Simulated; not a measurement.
```yaml
crystal:
  periodic: [false, false, false]
  atoms:
    - {symbol: Mo, position_ang: [-0.028061, -0.051165, -0.715019]}
    - {symbol: C, position_ang: [0.686987, -1.015417, 1.347432]}
    - {symbol: C, position_ang: [-0.746280, -0.970667, 1.332496]}
    - {symbol: C, position_ang: [-1.154996, 0.402786, 1.319888]}
    - {symbol: C, position_ang: [0.036525, 1.210725, 1.334991]}
    - {symbol: C, position_ang: [1.162247, 0.339318, 1.346621]}
    - {symbol: H, position_ang: [1.309239, -1.917858, 1.374408]}
    - {symbol: H, position_ang: [-1.415462, -1.840312, 1.329922]}
    - {symbol: H, position_ang: [-2.186644, 0.773872, 1.335923]}
    - {symbol: H, position_ang: [0.069566, 2.307363, 1.336110]}
    - {symbol: H, position_ang: [2.215141, 0.648110, 1.353065]}
    - {symbol: C, position_ang: [1.638938, 0.054204, -1.783775]}
    - {symbol: O, position_ang: [2.643217, 0.098794, -2.373828]}
    - {symbol: C, position_ang: [-0.789887, 1.437021, -1.776857]}
    - {symbol: O, position_ang: [-1.268556, 2.325200, -2.360968]}
    - {symbol: N, position_ang: [-0.751072, -1.318581, -1.797384]}
    - {symbol: S, position_ang: [-1.420911, -2.483382, -2.603045]}
basis:
  gaussian: {orbitals: def2-TZVP, fitting: {mean_field: def2-universal-jkfit}}
total_charge: 1
magnetization: {spin_polarized: true, initial_magnetization: 1}
hamiltonian: {xc: {name: HF}, dispersion: d4}
scf: {lower_state_search: light}
```

```sh
$ dft run in.yaml --threads 2 --pin off --events-out ev --progress --plain --max-ram 22528MiB --backend cuda --devices 0, --max-vram 18GiB
```

Output, abridged:

```
Functional definition: HF
1229 factors; integrals over basis functions are off by at most 1.2e0 eV
mean field evaluation 1: about -25487.2907 eV, gradient 5.0e1 eV
mean field evaluation 2: about -25489.3901 eV, gradient 5.0e1 eV
mean field evaluation 4: about -25501.1919 eV, gradient 9.5e0 eV
mean field evaluation 8: about -25501.8960 eV, gradient 4.9e-1 eV
mean field evaluation 16: about -25501.9176 eV, gradient 5.5e-2 eV
mean field evaluation 32: about -25404.6961 eV, gradient 1.4e2 eV
mean field evaluation 64: about -25408.2639 eV, gradient 1.4e2 eV
mean field evaluation 96: about -25502.3322 eV, gradient 1.5e-2 eV
mean field evaluation 128: about -25502.2489 eV, gradient 6.9e-1 eV
mean field evaluation 160: about -25501.2412 eV, gradient 1.1e0 eV
mean field evaluation 192: about -25502.2804 eV, gradient 2.9e-1 eV
mean field evaluation 224: about -25502.0425 eV, gradient 1.1e0 eV
mean field evaluation 256: about -25502.2728 eV, gradient 4.7e-1 eV
mean field evaluation 288: about -25498.1944 eV, gradient 1.3e1 eV
mean field evaluation 320: about -25500.9067 eV, gradient 9.1e-1 eV
mean field evaluation 352: about -25500.9986 eV, gradient 1.0e0 eV
mean field evaluation 384: about -25501.1900 eV, gradient 6.9e-1 eV
mean field evaluation 416: about -25499.3970 eV, gradient 2.6e0 eV
mean field evaluation 448: about -25498.1142 eV, gradient 4.7e0 eV
mean field evaluation 480: about -25498.4456 eV, gradient 2.6e0 eV
mean field evaluation 512: about -25498.7409 eV, gradient 2.0e0 eV
mean field evaluation 544: about -25497.2020 eV, gradient 7.9e0 eV
mean field evaluation 576: about -25502.3951 eV, gradient 8.4e-2 eV
mean field evaluation 608: about -25501.9016 eV, gradient 2.8e0 eV
mean field evaluation 640: about -25500.6951 eV, gradient 7.2e0 eV
mean field evaluation 672: about -25502.1920 eV, gradient 1.8e0 eV
mean field evaluation 704: about -25500.9874 eV, gradient 4.7e0 eV
mean field evaluation 736: about -25499.5573 eV, gradient 2.1e0 eV
mean field evaluation 768: about -25501.7205 eV, gradient 2.3e0 eV
mean field evaluation 800: about -25497.8411 eV, gradient 8.7e0 eV
mean field -25502.48883389 eV, -937.1991784377 hartree, gradient 6.3e-6 eV, S^2 1.705716; 11 other end points of the search recorded, 0 dependent functions left out
reference -25502.48883389 eV, -937.1991784377 hartree; 50, 49 occupied and 367, 368 virtual orbitals, 1229 factors
Total energy: -25504.49865160 eV, -937.2730378761 hartree
```

Run time 79 s (2 threads of AMD EPYC 7R13 on a shared host and a share (18 GiB) of an NVIDIA H100 80GB HBM3), peak host memory 1.1 GiB.

In the def2 sets Mo takes a core potential; there is no spin–orbit coupling. The charge 1 doublet is spin-contaminated (final ⟨S²⟩ up to 1.71, 0.75 for a pure state).
